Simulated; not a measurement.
Kinetic energies: the exact non-interacting value of the Kohn-Sham orbitals and orbital-free approximations, as 100 (|E| - |E exact|)/|E exact|, negative where the magnitude is too small. Species: K4+ [Ne] 3s2 3p3; Ne [Ne]; B3+ [He]; Se+ [Ar] 3d10 4s2 4p3. All-electron calculation, non-relativistic Kohn-Sham, exchange-only B88, spin-polarised, spherical densities, point nucleus. Program: a radial shooting solver on a logarithmic mesh with Libxc functionals. Every spin shell is full or empty, so the densities are truly spherical. Functionals are evaluated on that one density, not self-consistently.

\begin{tabular}{lrrrr}
functional & K4+ & Ne & B3+ & Se+ \\ \hline
exact (hartree) & 594.068 & 128.590 & 21.9700 & 2399.66 \\
Thomas-Fermi & -7.05 & -8.58 & -9.17 & -6.02 \\
TF + vW/9 & -0.57 & -0.78 & +1.95 & -0.76 \\
TF + vW/5 & +4.61 & +5.46 & +10.83 & +3.44 \\
LC94 & +0.14 & -0.20 & +1.51 & 0.00 \\
revAPBEK & +0.59 & +0.41 & +2.27 & +0.30 \\
Perdew 92 & -0.56 & -0.77 & +1.97 & -0.75 \\
Thakkar & -0.13 & -0.24 & +1.74 & -0.50 \\
Pearson & -1.45 & -2.56 & -3.02 & -1.13 \\
DePristo-Kress & +0.06 & -0.44 & +2.00 & -0.11 \\
\end{tabular}

Run times: 4 timed runs behind this needed 0.07 to 0.19 s of wall time each, on one thread (processor not recorded).
